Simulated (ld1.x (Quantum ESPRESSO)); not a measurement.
## Transferability test, TM semilocal potential for fluorine (F)

```json
{
  "Element": "fluorine",
  "Generator": "ld1.x (Quantum ESPRESSO) 7.5",
  "Type": "norm-conserving Troullier–Martins (semilocal form)",
  "Functional": "LDA (PZ)",
  "Relativity": "scalar-relativistic",
  "Frozen core": "[He]",
  "Valence charge": "7",
  "Reference configuration": "2s2 2p5",
  "Partial waves": "2s (bound): rc 0.30 bohr; 3d channel at 0.2 Ry: rc 1.25 bohr; 2p (bound): rc 1.30 bohr",
  "Local potential": "the p channel",
  "Core correction": "Bessel-smoothed model core, default radius (core density twice the valence density)"
}
```

Energies are relative to the spin-unpolarised reference configuration 2s2 2p5; without spin polarisation the order of configurations can differ from experiment. Spin-polarised rows fill each open shell by Hund’s rule, majority spin first. Not all tests gave a result: 2 of 9 tests not solved or not reliable. Left out of the table: 2s2 2p1 (solver errors, printed error -70.0 eV); 2s2 2p5 (spin-polarised) (solver errors, printed error -27.0 eV).

| valence configuration | charge | ΔE all-electron (eV) | error AE − PS (meV) |
| --- | --- | --- | --- |
| 2s2 2p4 | +1 | 19.555 | +23 |
| 2s2 2p3 | +2 | 58.067 | +236 |
| 2s2 2p2 | +3 | 118.799 | +1005 |
| 2s2 2p4.5 | +0.5 | 7.630 | +2.4 |
| 2s1 2p5 | +1 | 38.211 | +22 |
| 2s1 2p6 | 0 | 18.390 | +26 |
| 2s2 2p4 (spin-polarised) | +1 | 17.723 | +37 |

A Bessel basis up to 400 Ry misses an occupied level by 0.12 Ry, so cutoffs and ghosts were not judged.

Run time: the run behind this took 5.3 s on one thread (processor not recorded).
